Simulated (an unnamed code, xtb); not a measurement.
One start, two levels: C2H5Te (intended: SMILES [CH2][Te]C), torsions set: C1-Te2-C3-H6 = -60 deg, H4-C1-Te2-C3 = 60 deg.

```xyz
8

C      0.8006    -0.5481    -1.4919
Te     1.0486    -0.9642     0.5013
C     -0.5173     0.3735     1.1280
H      0.9389     0.4724    -1.8018
H      0.0719    -1.1185    -2.0419
H     -0.2944     1.3883     0.8172
H     -1.4470     0.0531     0.6819
H     -0.6014     0.3435     2.2072
```
Charge 0, spin multiplicity 2.

With GFN2-xTB as run in xtb 6.7.1 the first stationary point (minimum) lies 10.1 kcal/mol below the start; the intended bonds are there; point group C1.

Task: What does PBE0/def2-TZVP with def2 ECPs, unrestricted in the unnamed code give from the same start?

Result: The same connectivity: the first stationary point (minimum) lies 7.36 kcal/mol below the start; the intended bonds are there; point group Cs.
Bonds (Å): C1–Te2 2.028, C1–H4 1.081, C1–H5 1.081, Te2–C3 2.133, C3–H6 1.088, C3–H7 1.088, C3–H8 1.089; angles (°): Te2–C1–H4 120.6, Te2–C1–H5 119.2, H4–C1–H5 120.2, C1–Te2–C3 96.0, Te2–C3–H6 109.3, Te2–C3–H7 109.3, Te2–C3–H8 107.5, H6–C3–H7 110.9, H6–C3–H8 109.8, H7–C3–H8 109.9. Spin–orbit coupling is left out, which matters for heavy atoms.
GFN2-xTB: This xTB method has no spin polarisation; the multiplicity only sets the occupations.
PBE0: <S²> = 0.76. Bonds are judged by distance (1.2 times the sum of covalent radii, 1.32 for bridging hydrogen, 1.5 where pieces are held stiffly; atoms across a flat four-ring of two O, N, S or halogen bridges, and doubly bridged s-block atoms, are not joined).
